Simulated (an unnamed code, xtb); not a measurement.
One start relaxed at several levels (xtb for GFN2-xTB, else the unnamed code in def2-TZVP with def2 ECPs; the unnamed code runs restricted): SnH(SiH3)3, start shape: trigonal monopyramidal, Si at the apex.

```xyz
14

Sn     0.3537    -0.9373    -0.5094
Si     1.1649     0.7823     1.3006
H      1.3912     0.0796     2.5833
H      2.4281     1.4110     0.8537
H      0.1335     1.8273     1.4866
Si     0.2152     0.9940    -2.2821
H      0.6202     2.2712    -1.6537
H      1.1209     0.6923    -3.4130
H     -1.1737     1.1086    -2.7801
Si    -1.7358    -1.5112     0.9723
H     -2.5601    -2.5331     0.2893
H     -1.2846    -2.0361     2.2805
H     -2.5423    -0.2884     1.1838
H      1.8688    -1.8602    -0.3116
```
Charge 0, spin multiplicity 1.

Saddle points are followed down their imaginary modes. Bonds are judged by distance (1.2 times the sum of covalent radii, 1.32 for bridging hydrogen, 1.5 where pieces are held stiffly; atoms across a flat four-ring of two O, N, S or halogen bridges, and doubly bridged s-block atoms, are not joined).

```csv
level,first stationary point,lowering from it (kcal/mol),final structure,point group,Si–Sn bonds (Å),Si–H bonds (Å),Sn–H bonds (Å),lowest mode (cm⁻¹),"rough cost (core-s, shared machine)"
GFN2-xTB,probably a shallow saddle point (33i cm⁻¹; another run reaches a lower structure with the same bonds),0.1,"same bonds, four-coordinate with largest angles of 117° and 117°",C3v,2.547,1.456 to 1.459,1.708,29,-
PBE,minimum,0.0,"same bonds, tetrahedral",C3v,2.585,1.496 to 1.497,1.729,58,700
PBE0,minimum,0.0,"same bonds, tetrahedral",C3v,[?],[?],[?],60,1000
```

Q: Estimate the withheld PBE0 entries.

A: 
- PBE0, Si–Sn bonds (Å): 2.568
- PBE0, Si–H bonds (Å): 1.487
- PBE0, Sn–H bonds (Å): 1.715
